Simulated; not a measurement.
Isolated molecules relaxed with PBE0-D4/def2-TZVP; ΔE leaves out vibrations. CBS: MP2 limit from def2 TZ/QZ plus the TZ coupled-cluster correction, frozen cores. This one scheme is used for every species. DFT in def2-TZVPP. HSE06 is defined as in plane-wave codes. Each species was taken in one conformer, which may not be the lowest.

`BCC=O` + `OC(F)(F)F` → `O=COC(F)(F)F` + `BC`  (substitution at a C–C bond)

```csv
level,ΔE (kJ/mol),difference from CCSD(T)/CBS
LDA (SPW92),-8.9,-7.3
revPBE-D4,-7.5,-5.9
ωB97X-V,-8.7,-7.1
r2SCAN,-10.8,-9.2
r2SCANh,-9.2,-7.6
HSE06,-3.4,-1.8
RPA@PBE/def2-TZVPP,-10.3,-8.7
CCSD/def2-SVP,-12.9,-11.3
CCSD/def2-TZVPP,-3.6,-2.0
MP2/CBS(def2),-0.5,1.1
CCSD(T)/CBS,-1.6,0
```

Largest T1 diagnostic among the species: 0.014.

From BLYP to BHLYP (50 % exact exchange), in def2-TZVPP and without D4, ΔE moves by +3.6 kJ/mol. At CCSD(T), def2-SVP lies −13.6 kJ/mol from the extrapolated value and def2-TZVPP −3.9 kJ/mol. Leaving LDA and LC-ωPBE aside and taking each functional with its dispersion term where it has one, the values, not all of them listed here, spread over 7.4 kJ/mol, from r2SCAN-D4 to PBE-QIDH.

CCSD(T)/CBS has its own doubt, a few kJ/mol and more with outer-core shells, so smaller differences from it don't rank the levels.

Wall-clock times of runs on species here (6 to 9 atoms): revPBE-D4/def2-TZVPP single point (4 runs), 0.75 to 1.7 s each; PBE0-D4/def2-TZVP vibrational analysis (4 runs), 38 to 84 s each. They ran on 2 to 4 threads of AMD EPYC 9R45 or Arm Neoverse V2 (where recorded). Some hosts were shared with other jobs. The program was a development build.
